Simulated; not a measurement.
Rn9+, 77 electrons, occupied as [Xe] 4f14 5d9. Method: non-relativistic Kohn-Sham, r2SCAN, spin-polarised, spherical densities, point nucleus; open shells are filled with parallel spins first (spin-orbit coupling, left out, can overturn this in heavy ions); meta-GGA in the generalised Kohn-Sham scheme; relativity is left out, which matters for an element this heavy; computed with a radial shooting solver on a logarithmic mesh with Libxc functionals.

Normalised radial functions P(r) = r R(r), r in bohr:

| r | 5d up | 5d down |
|---|---|---|
| 0.0005831 | 0.0000 | 0.0000 |
| 0.0007654 | 0.0000 | 0.0000 |
| 0.001005 | 0.0000 | 0.0000 |
| 0.001329 | 0.0000 | 0.0000 |
| 0.001745 | 0.0000 | 0.0000 |
| 0.00229 | 0.0001 | 0.0001 |
| 0.003006 | 0.0002 | 0.0002 |
| 0.003977 | 0.0004 | 0.0004 |
| 0.005221 | 0.0010 | 0.0010 |
| 0.006853 | 0.0021 | 0.0021 |
| 0.008995 | 0.0044 | 0.0044 |
| 0.01181 | 0.0091 | 0.0091 |
| 0.01562 | 0.0190 | 0.0190 |
| 0.0205 | 0.0374 | 0.0374 |
| 0.02691 | 0.0707 | 0.0707 |
| 0.03533 | 0.1262 | 0.1262 |
| 0.04674 | 0.2120 | 0.2121 |
| 0.06135 | 0.3165 | 0.3165 |
| 0.08053 | 0.4087 | 0.4087 |
| 0.1057 | 0.4207 | 0.4207 |
| 0.1387 | 0.2705 | 0.2705 |
| 0.1836 | -0.0769 | -0.0770 |
| 0.241 | -0.4656 | -0.4658 |
| 0.3163 | -0.6242 | -0.6241 |
| 0.4151 | -0.3318 | -0.3312 |
| 0.5493 | 0.3423 | 0.3432 |
| 0.721 | 0.9607 | 0.9608 |
| 0.9464 | 1.1584 | 1.1570 |
| 1.242 | 0.8980 | 0.8977 |
| 1.63 | 0.4638 | 0.4655 |
| 2.157 | 0.1447 | 0.1464 |
| 2.832 | 0.0259 | 0.0265 |

5d up: eigenvalue -170.88 eV, 2 radial nodes at r = 0.174, 0.482 bohr, <r> = 1.01 bohr, 90 % of the charge inside 1.46 bohr. 5d down: eigenvalue -169.62 eV, 2 radial nodes at r = 0.174, 0.481 bohr, <r> = 1.01 bohr, 90 % of the charge inside 1.47 bohr.

Run time: the calculation behind this took 0.16 s on one thread (processor not recorded).
